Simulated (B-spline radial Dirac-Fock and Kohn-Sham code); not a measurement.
**Core and valence levels of U**

System: the free uranium atom in the configuration 1s2 2s2 2p6 3s2 3p6 3d10 4s2 4p6 4d10 4f14 5s2 5p6 5d10 5f3 6s2 6p6 6d2 7s1 (not the ground configuration); nuclear rms radius 5.8571 fm (A = 238).

Model: ΔSCF Dirac-Fock with Breit, self-energy and vacuum polarisation, finite nucleus, configuration average. Program: an atomic code on a B-spline grid. Correlation and solid-state effects are left out. Energies are counted from the vacuum level. Subshells whose hole state is unreliable or did not converge are left out.

All terms are in eV, carry their sign (relaxation lowers the binding energy) and add up to the binding energy; ⟨r⟩ is the mean radius of the orbital in the initial state.

```csv
subshell,−ε (Koopmans),relaxation,Breit,QED,binding energy,⟨r⟩ (bohr)
1s,116439.1,-106.70,-479.78,-256.10,115596.5,0.014
2s,21935.1,-64.80,-59.44,-42.34,21768.5,0.057
2p1/2,21125.3,-70.62,-98.39,-3.28,20953.0,0.046
2p3/2,17293.8,-64.55,-52.57,-5.49,17171.2,0.056
3s,5621.0,-37.65,-11.69,-9.96,5561.7,0.147
3p1/2,5253.6,-39.24,-19.80,-1.06,5193.5,0.138
3p3/2,4361.6,-35.89,-9.82,-1.47,4314.5,0.157
3d3/2,3781.9,-39.60,-8.62,0.70,3734.4,0.135
3d5/2,3602.3,-38.50,-5.66,0.25,3558.4,0.141
4s,1477.2,-18.58,-2.63,-2.63,1453.4,0.320
4p1/2,1310.5,-18.72,-4.59,-0.22,1286.9,0.318
4p3/2,1075.0,-16.96,-1.92,-0.33,1055.8,0.353
4d3/2,808.1,-17.23,-1.39,0.21,789.7,0.351
4d5/2,764.5,-16.70,-0.68,0.10,747.2,0.361
4f5/2,412.8,-17.50,0.05,0.19,395.5,0.351
4f7/2,401.6,-17.22,0.36,0.15,384.9,0.357
5s,341.8,-8.64,-0.54,-0.63,331.9,0.672
5p1/2,274.6,-8.32,-0.94,-0.03,265.3,0.700
5p3/2,219.2,-7.46,-0.31,-0.05,211.4,0.775
5d3/2,117.4,-6.66,-0.13,0.06,110.7,0.870
5d5/2,109.0,-6.40,0.00,0.04,102.6,0.898
5f,7.98,-3.51,0.10,0.03,4.59,1.482
6p1/2,35.62,-2.64,-0.15,0.00,32.83,1.669
6p3/2,25.92,-2.10,-0.04,0.00,23.78,1.904
6d,4.20,-0.59,0.00,0.01,3.63,3.515
7s,5.40,-0.26,-0.01,-0.01,5.13,4.443
```

For the deepest level, K (1s), the Breit terms make up -0.415 % of the binding energy, QED -0.222 % and orbital relaxation -0.092 %.

Spin-orbit splittings: 2p 3781.8 eV, 3p 879.0 eV, 3d 176.0 eV, 4p 231.1 eV, 4d 42.50 eV, 4f 10.67 eV, 5p 53.93 eV, 5d 8.07 eV.

Values without a named source are computed, but for edge energies of neutral atoms, which are taken from tables.
